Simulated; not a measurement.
One change: `BOC=N` becomes `N=C[O][AlH2]`.

PBE0-D4/def2-TZVP geometries, multiplicity 1. Each molecule was computed in one conformer, which needn't be the lowest.

| property | `BOC=N` |
| --- | --- |
| zero-point energy (PBE0-D4/def2-TZVP) / kJ/mol | 151.8 |
| size of the dipole moment (PBE/def2-TZVPP) / D | 2.15 |
| HOMO–LUMO gap (B3LYP/def2-TZVPP) / eV | 7.06 |
| HOMO–LUMO gap (ωB97M-V/def2-TZVPP) / eV | 12.00 |
| HOMO–LUMO gap (PBE/def2-TZVPP) / eV | 4.93 |
| size of the dipole moment (B3LYP/def2-TZVPP) / D | 2.15 |

(1) What does the change do to each property? (Best estimate.)

Results:

(1) The calculation gave: 
```csv
property,`N=C[O][AlH2]`,shift
zero-point energy (PBE0-D4/def2-TZVP) / kJ/mol,129.4,-22.4
size of the dipole moment (PBE/def2-TZVPP) / D,2.32,0.17
HOMO–LUMO gap (B3LYP/def2-TZVPP) / eV,5.96,-1.10
HOMO–LUMO gap (ωB97M-V/def2-TZVPP) / eV,10.47,-1.53
HOMO–LUMO gap (PBE/def2-TZVPP) / eV,4.09,-0.84
size of the dipole moment (B3LYP/def2-TZVPP) / D,2.41,0.26
```

With PBE0 the HOMO rises by 0.50 eV and the LUMO falls by 0.63 eV, so the gap narrows by about 1.13 eV. PBE moves the HOMO by 0.51 eV and ωB97M-V by 0.51 eV. Dipoles are sizes alone; their direction can turn.

B3LYP here is the variant with VWN-RPA as its local correlation; programs differ in this.

Positive LUMOs are unbound, so they and the gaps depend on the basis.

Wall-clock times of runs on species here (8 atoms): PBE0-D4/def2-TZVPP single point (2 runs), 2 to 2.8 s each; B97M-V/def2-TZVPP single point (2 runs), 8 to 9 s each; wB97M-V/def2-TZVPP single point (2 runs), 8.5 to 11 s each; PBE0-D4/def2-TZVP relaxation (2 runs), 19 s to 1.9 min each; PBE0-D4/def2-TZVP vibrational analysis (2 runs), 77 to 99 s each. They ran on 2 threads of Arm Neoverse V1. The hosts were shared, and the program was a development build.
